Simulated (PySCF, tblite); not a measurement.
C5H8BrNSi.
SMILES: `C(Br)[C@H]1[C@H](C#N)C[SiH2]1`

Jobs on this species (16 atoms, 94 electrons) with PySCF (density fitting) and tblite. Hardware of each: one thread of an Arm Neoverse N1 (shared host). Other jobs ran on the host; a repeat could differ by tens of per cent or more.

```
level and settings                                                               work  basis functions  SCF cycles  wall time
          GFN2-xTB                                                  L-BFGS relaxation                –           –          –
     PBE0/pcSseg-1    shieldings, ring-centre shieldings, charges and field gradients              207           ?          ?
          GFN2-xTB                                      Hessian by finite differences                –           –          –
   B3LYP/def2-SVPD  8 singlets by full TDDFT, 3 Tamm–Dancoff triplets, polarisability              249          12    2.2 min
```

Task: Fill in the missing figures.

Result: 
- PBE0/pcSseg-1; shieldings, ring-centre shieldings, charges and field gradients: 77 s, 13 SCF cycles

***

Species: C3H13N3Si2.
SMILES: `C=N[Si@@H](NC)N(C)[SiH3]`

Jobs on this species (21 atoms, 80 electrons) with PySCF (density fitting) and tblite. Hardware of each: one thread, Arm Neoverse N1 (aarch64), no GPU, shared host. The host was shared with other jobs, so the times are rough.

```csv
level and settings,work,basis functions,SCF cycles,wall time
PBE0/pcSseg-1,"shieldings, charges and field gradients",215,?,?
GFN2-xTB,L-BFGS relaxation,–,–,–
GFN2-xTB,Hessian by finite differences,–,–,–
```

Task: Fill in the missing figures.

Result: 
- PBE0/pcSseg-1; shieldings, charges and field gradients: 81 s, 14 SCF cycles
